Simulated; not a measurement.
Values are calculated unless marked as measured or tabulated.
Species: the iron ion Fe20+. Configuration: [He] 2s2 2p2.

Level of theory: Dirac Kohn-Sham, PBE, spin-unpolarised, spherical densities, finite nucleus; open shells fill j = l - 1/2 first; Fermi nuclear charge, rms radius 3.7377 fm (a radial shooting solver on a logarithmic mesh with Libxc functionals).

Energy parts (eV):
part                      energy
total                 -25594.529
kinetic                26078.604
electron-nucleus      -53854.720
Hartree                 2921.443
exchange-correlation    -739.856

Orbitals (lengths in bohr, moments of r in powers of bohr; r(max) is where P^2 peaks; r(90%) holds 90 % of the orbital's charge):
[
 {"orbital": "1s1/2", "occ.": "2", "eigenvalue (eV)": "-8094.474", "r(90%)": "0.104", "<r>": "0.05821", "r(max)": "0.03821"},
 {"orbital": "2s1/2", "occ.": "2", "eigenvalue (eV)": "-1711.061", "r(90%)": "0.381", "<r>": "0.2482", "r(max)": "0.2127"},
 {"orbital": "2p1/2", "occ.": "2", "eigenvalue (eV)": "-1635.301", "r(90%)": "0.344", "<r>": "0.2125", "r(max)": "0.1674"},
 {"orbital": "2p3/2", "occ.": "0", "eigenvalue (eV)": "-1620.011", "r(90%)": "0.347", "<r>": "0.2151", "r(max)": "0.1696"}
]

The highest occupied level is 2p1/2 at -1635.3 eV. The density falls to 0.001 e/bohr^3 at r = 0.79 bohr. Summed over all electrons, <r^2> = 0.2631 bohr^2, which gives a Langevin (diamagnetic) susceptibility term of -0.208 x 10^-6 cm^3/mol.

The run behind this took 0.04 s on one thread (processor not recorded).
